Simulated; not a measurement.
## Molecular dynamics of FGeH₅O₃

input.yaml

```yaml
crystal:
  periodic: [false, false, false]
  atoms:
    - { symbol: Ge, position_ang: [0.176057, 0.210574, -0.18222] }
    - { symbol: F, position_ang: [-0.908409, 0.437743, 1.623026] }
    - { symbol: O, position_ang: [1.629251, 0.034566, -1.206786] }
    - { symbol: H, position_ang: [1.839923, -0.901964, -1.328145] }
    - { symbol: H, position_ang: [-0.764909, 1.186703, -0.871342] }
    - { symbol: O, position_ang: [-0.148039, -1.511172, 0.094383] }
    - { symbol: H, position_ang: [-0.785284, -1.575906, 0.822587] }
    - { symbol: O, position_ang: [1.128831, 1.221239, 1.206043] }
    - { symbol: H, position_ang: [1.992451, 0.858032, 1.453566] }
    - { symbol: H, position_ang: [0.248426, 0.950887, 1.815488] }
basis:
  gaussian: { orbitals: def2-SVP }
hamiltonian:
  xc: b3lyp
md:
  timestep: 0.5
  n_steps: 200
  ensemble: nve
  temperature: 100.0
  initial_velocities: maxwell_boltzmann
  seed: 2357
```

Run as:

```bash
$ dft run input.yaml --threads 4 --pin off --max-ram 5120MiB --backend cpu --events-out ev --progress --plain --runs-dir out
```

It starts at the highest image of a converged band, a first-order saddle point between two minima.

Output, in part (one step line in 4, the closing report, with atoms numbered from 0):

```
md step     0: t =     0.00 fs  T =   100.0 K  F+E_penalty+E_count = -65446.45213716 eV  E_kin = 0.103408 eV  conserved = -65446.34872916 eV  (25 SCF iters)
md step     4: t =     2.00 fs  T =    70.0 K  F+E_penalty+E_count = -65446.42044533 eV  E_kin = 0.072436 eV  conserved = -65446.34800895 eV  (30 SCF iters)
md step     8: t =     4.00 fs  T =    72.2 K  F+E_penalty+E_count = -65446.42317174 eV  E_kin = 0.074701 eV  conserved = -65446.34847113 eV  (30 SCF iters)
md step    12: t =     6.00 fs  T =    63.9 K  F+E_penalty+E_count = -65446.41411813 eV  E_kin = 0.066031 eV  conserved = -65446.34808713 eV  (27 SCF iters)
md step    16: t =     8.00 fs  T =    81.4 K  F+E_penalty+E_count = -65446.43265789 eV  E_kin = 0.084155 eV  conserved = -65446.34850243 eV  (27 SCF iters)
md step    20: t =    10.00 fs  T =    71.8 K  F+E_penalty+E_count = -65446.42233809 eV  E_kin = 0.074199 eV  conserved = -65446.34813890 eV  (28 SCF iters)
md step    24: t =    12.00 fs  T =    84.4 K  F+E_penalty+E_count = -65446.43558325 eV  E_kin = 0.087313 eV  conserved = -65446.34826991 eV  (28 SCF iters)
md step    28: t =    14.00 fs  T =   106.5 K  F+E_penalty+E_count = -65446.45852871 eV  E_kin = 0.110138 eV  conserved = -65446.34839091 eV  (27 SCF iters)
md step    32: t =    16.00 fs  T =   113.5 K  F+E_penalty+E_count = -65446.46563476 eV  E_kin = 0.117361 eV  conserved = -65446.34827401 eV  (27 SCF iters)
md step    36: t =    18.00 fs  T =   123.5 K  F+E_penalty+E_count = -65446.47604979 eV  E_kin = 0.127689 eV  conserved = -65446.34836080 eV  (27 SCF iters)
md step    40: t =    20.00 fs  T =   144.5 K  F+E_penalty+E_count = -65446.49746550 eV  E_kin = 0.149381 eV  conserved = -65446.34808444 eV  (27 SCF iters)
md step    44: t =    22.00 fs  T =   197.9 K  F+E_penalty+E_count = -65446.55332190 eV  E_kin = 0.204593 eV  conserved = -65446.34872860 eV  (27 SCF iters)
md step    48: t =    24.00 fs  T =   195.1 K  F+E_penalty+E_count = -65446.54976432 eV  E_kin = 0.201789 eV  conserved = -65446.34797545 eV  (27 SCF iters)
md step    52: t =    26.00 fs  T =   235.8 K  F+E_penalty+E_count = -65446.59234567 eV  E_kin = 0.243813 eV  conserved = -65446.34853274 eV  (27 SCF iters)
md step    56: t =    28.00 fs  T =   259.7 K  F+E_penalty+E_count = -65446.61671851 eV  E_kin = 0.268535 eV  conserved = -65446.34818308 eV  (26 SCF iters)
md step    60: t =    30.00 fs  T =   295.7 K  F+E_penalty+E_count = -65446.65434783 eV  E_kin = 0.305770 eV  conserved = -65446.34857756 eV  (27 SCF iters)
md step    64: t =    32.00 fs  T =   306.4 K  F+E_penalty+E_count = -65446.66502065 eV  E_kin = 0.316857 eV  conserved = -65446.34816321 eV  (27 SCF iters)
md step    68: t =    34.00 fs  T =   339.1 K  F+E_penalty+E_count = -65446.69923609 eV  E_kin = 0.350688 eV  conserved = -65446.34854841 eV  (27 SCF iters)
md step    72: t =    36.00 fs  T =   346.7 K  F+E_penalty+E_count = -65446.70668081 eV  E_kin = 0.358525 eV  conserved = -65446.34815576 eV  (27 SCF iters)
md step    76: t =    38.00 fs  T =   379.4 K  F+E_penalty+E_count = -65446.74089748 eV  E_kin = 0.392307 eV  conserved = -65446.34859008 eV  (27 SCF iters)
md step    80: t =    40.00 fs  T =   375.4 K  F+E_penalty+E_count = -65446.73648588 eV  E_kin = 0.388147 eV  conserved = -65446.34833916 eV  (28 SCF iters)
md step    84: t =    42.00 fs  T =   380.2 K  F+E_penalty+E_count = -65446.74133399 eV  E_kin = 0.393146 eV  conserved = -65446.34818761 eV  (28 SCF iters)
md step    88: t =    44.00 fs  T =   410.6 K  F+E_penalty+E_count = -65446.77324835 eV  E_kin = 0.424557 eV  conserved = -65446.34869140 eV  (27 SCF iters)
md step    92: t =    46.00 fs  T =   399.0 K  F+E_penalty+E_count = -65446.76056566 eV  E_kin = 0.412578 eV  conserved = -65446.34798815 eV  (27 SCF iters)
md step    96: t =    48.00 fs  T =   433.3 K  F+E_penalty+E_count = -65446.79687610 eV  E_kin = 0.448055 eV  conserved = -65446.34882107 eV  (27 SCF iters)
md step   100: t =    50.00 fs  T =   417.5 K  F+E_penalty+E_count = -65446.77956217 eV  E_kin = 0.431752 eV  conserved = -65446.34780997 eV  (27 SCF iters)
md step   104: t =    52.00 fs  T =   469.2 K  F+E_penalty+E_count = -65446.83420711 eV  E_kin = 0.485222 eV  conserved = -65446.34898540 eV  (27 SCF iters)
md step   108: t =    54.00 fs  T =   447.9 K  F+E_penalty+E_count = -65446.81112895 eV  E_kin = 0.463142 eV  conserved = -65446.34798699 eV  (27 SCF iters)
md step   112: t =    56.00 fs  T =   467.4 K  F+E_penalty+E_count = -65446.83189400 eV  E_kin = 0.483336 eV  conserved = -65446.34855783 eV  (28 SCF iters)
md step   116: t =    58.00 fs  T =   468.2 K  F+E_penalty+E_count = -65446.83247461 eV  E_kin = 0.484187 eV  conserved = -65446.34828748 eV  (27 SCF iters)
md step   120: t =    60.00 fs  T =   484.1 K  F+E_penalty+E_count = -65446.84901698 eV  E_kin = 0.500581 eV  conserved = -65446.34843601 eV  (27 SCF iters)
md step   124: t =    62.00 fs  T =   489.3 K  F+E_penalty+E_count = -65446.85442955 eV  E_kin = 0.505958 eV  conserved = -65446.34847168 eV  (28 SCF iters)
md step   128: t =    64.00 fs  T =   480.3 K  F+E_penalty+E_count = -65446.84480910 eV  E_kin = 0.496686 eV  conserved = -65446.34812337 eV  (28 SCF iters)
md step   132: t =    66.00 fs  T =   514.1 K  F+E_penalty+E_count = -65446.88029799 eV  E_kin = 0.531657 eV  conserved = -65446.34864106 eV  (28 SCF iters)
md step   136: t =    68.00 fs  T =   513.0 K  F+E_penalty+E_count = -65446.87856409 eV  E_kin = 0.530434 eV  conserved = -65446.34812981 eV  (27 SCF iters)
md step   140: t =    70.00 fs  T =   532.5 K  F+E_penalty+E_count = -65446.89938258 eV  E_kin = 0.550660 eV  conserved = -65446.34872283 eV  (28 SCF iters)
md step   144: t =    72.00 fs  T =   517.0 K  F+E_penalty+E_count = -65446.88270010 eV  E_kin = 0.534628 eV  conserved = -65446.34807241 eV  (27 SCF iters)
md step   148: t =    74.00 fs  T =   540.2 K  F+E_penalty+E_count = -65446.90716290 eV  E_kin = 0.558619 eV  conserved = -65446.34854421 eV  (26 SCF iters)
md step   152: t =    76.00 fs  T =   538.9 K  F+E_penalty+E_count = -65446.90564007 eV  E_kin = 0.557255 eV  conserved = -65446.34838516 eV  (26 SCF iters)
md step   156: t =    78.00 fs  T =   529.3 K  F+E_penalty+E_count = -65446.89574722 eV  E_kin = 0.547332 eV  conserved = -65446.34841478 eV  (26 SCF iters)
md step   160: t =    80.00 fs  T =   518.4 K  F+E_penalty+E_count = -65446.88437486 eV  E_kin = 0.536089 eV  conserved = -65446.34828609 eV  (28 SCF iters)
md step   164: t =    82.00 fs  T =   519.2 K  F+E_penalty+E_count = -65446.88541193 eV  E_kin = 0.536942 eV  conserved = -65446.34846998 eV  (28 SCF iters)
md step   168: t =    84.00 fs  T =   510.0 K  F+E_penalty+E_count = -65446.87570983 eV  E_kin = 0.527358 eV  conserved = -65446.34835182 eV  (28 SCF iters)
md step   172: t =    86.00 fs  T =   492.3 K  F+E_penalty+E_count = -65446.85750560 eV  E_kin = 0.509077 eV  conserved = -65446.34842907 eV  (26 SCF iters)
md step   176: t =    88.00 fs  T =   471.4 K  F+E_penalty+E_count = -65446.83578864 eV  E_kin = 0.487484 eV  conserved = -65446.34830462 eV  (26 SCF iters)
md step   180: t =    90.00 fs  T =   464.1 K  F+E_penalty+E_count = -65446.82844951 eV  E_kin = 0.479906 eV  conserved = -65446.34854318 eV  (27 SCF iters)
md step   184: t =    92.00 fs  T =   431.3 K  F+E_penalty+E_count = -65446.79425689 eV  E_kin = 0.445985 eV  conserved = -65446.34827193 eV  (27 SCF iters)
md step   188: t =    94.00 fs  T =   409.8 K  F+E_penalty+E_count = -65446.77219231 eV  E_kin = 0.423743 eV  conserved = -65446.34844943 eV  (26 SCF iters)
md step   192: t =    96.00 fs  T =   380.9 K  F+E_penalty+E_count = -65446.74211461 eV  E_kin = 0.393859 eV  conserved = -65446.34825543 eV  (26 SCF iters)
md step   196: t =    98.00 fs  T =   367.1 K  F+E_penalty+E_count = -65446.72808845 eV  E_kin = 0.379596 eV  conserved = -65446.34849215 eV  (28 SCF iters)
md step   200: t =   100.00 fs  T =   336.1 K  F+E_penalty+E_count = -65446.69601663 eV  E_kin = 0.347589 eV  conserved = -65446.34842722 eV  (28 SCF iters)
Total energy: -65446.69623688 eV, -2405.1217253414 hartree
Atom 0 at     0.404780     0.198480    -0.416433 Å, force    -1.164862     0.023180     0.315938 eV/Å
Atom 1 at    -1.464375     0.534308     2.625643 Å, force     1.260353     0.270799    -0.830924 eV/Å
Atom 2 at     1.775579    -0.003398    -1.515223 Å, force     0.072559    -0.577832     0.167100 eV/Å
Atom 3 at     2.035102    -0.923278    -1.716584 Å, force    -0.115248     0.400112     0.237628 eV/Å
Atom 4 at    -0.631997     1.099169    -1.143074 Å, force     0.330741    -0.199911     0.256567 eV/Å
Atom 5 at    -0.228168    -1.315061     0.296075 Å, force     0.214691    -0.122194    -0.547088 eV/Å
Atom 6 at    -0.655507    -1.107059     1.147669 Å, force    -0.014101     0.074238    -0.167001 eV/Å
Atom 7 at     0.747961     1.007996     1.171138 Å, force     0.384450     0.268803     0.028753 eV/Å
Atom 8 at     1.434316     0.505587     1.642321 Å, force    -0.049694     0.196304     0.021521 eV/Å
Atom 9 at    -0.658523     0.869189     2.189015 Å, force    -0.918888    -0.333500     0.517504 eV/Å
Dipole moment:     0.498146    -0.177977    -0.257279 e Å
```

All steps were run. The conserved energy stayed within 0.094 meV per atom of its start (net change 0.03 meV per atom), so the integration is sound. The kinetic energy rose, since the run started high on the potential surface and went downhill. It ends in pieces (FH + GeH4O3), so much of that is their flight and rotation, not heat. A run of 0.1 ps of so small a system gives no equilibrium averages. The orbitals stay closed-shell, which can raise the energy where a bond breaks towards radicals; this wasn't checked here.

Between its relaxed ends the band would form Ge1–O8, F2–H10 and break Ge1–F2, O8–H10. These pairs go: Ge1–O8 1.96 → 1.81 Å, F2–H10 1.28 → 0.98 Å, Ge1–F2 2.12 → 3.59 Å, O8–H10 1.10 → 1.74 Å. In the last frame they stand as after the step (other bonds may differ from the relaxed reactants and products). It ends as FH + GeH4O3. Pairs count as bonded within 1.25 times the sum of covalent radii (0.12 Å more for H–H).

Last frame:

```xyz
10
Properties=species:S:1:pos:R:3
Ge 0.405 0.199 -0.416
F -1.464 0.534 2.626
O 1.776 -0.003 -1.515
H 2.035 -0.923 -1.717
H -0.632 1.099 -1.143
O -0.228 -1.315 0.296
H -0.655 -1.107 1.148
O 0.748 1.008 1.171
H 1.434 0.506 1.642
H -0.658 0.869 2.189
```

Run time: 4.4 min on 4 threads of Arm Neoverse V2, with other jobs on the host, peak memory 0.27 GiB.
